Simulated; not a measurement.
Consider the hydrogenolysis of the Si–F bond: `F[SiH2]C#C[SiH2]Cl` + H₂ → `[SiH3]C#C[SiH2]Cl` + H–F.

Gas-phase electronic energies from the program, PBE0-D4/def2-TZVP geometries. CCSD(T)/CBS adds triple-zeta CCSD(T) − MP2 to the extrapolated MP2 energy (def2 sets, frozen cores). This one scheme is used for every species.

```
             species  MP2/def2-QZVPP energy (Eh)
`F[SiH2]C#C[SiH2]Cl`                 -1216.15485
                  H₂                    -1.16658
 `[SiH3]C#C[SiH2]Cl`                 -1116.91065
                 H–F                  -100.36692
```

(1) Work out ΔE.

Largest T1 diagnostic among the species: 0.012.

## Answers

(1) ΔE = (-1116.91065) + (-100.36692) − (-1216.15485) − (-1.16658) = 0.04386 Eh = +115.2 kJ/mol. CCSD(T)/CBS gives +110.1 kJ/mol.

At CCSD(T), def2-SVP lies −14.0 kJ/mol from the extrapolated value and def2-TZVPP −1.6 kJ/mol. From r2SCAN to r2SCAN0 (25 % exact exchange), in def2-TZVPP and without D4, ΔE moves by −4.1 kJ/mol.

Wall-clock times of runs on species here: PBE0-D4/def2-TZVP vibrational analysis (4 runs), 0.15 s to 5.9 min each. They ran on 2 to 4 threads of Intel Xeon Platinum 8259CL (where recorded). Some shared hosts; development build.
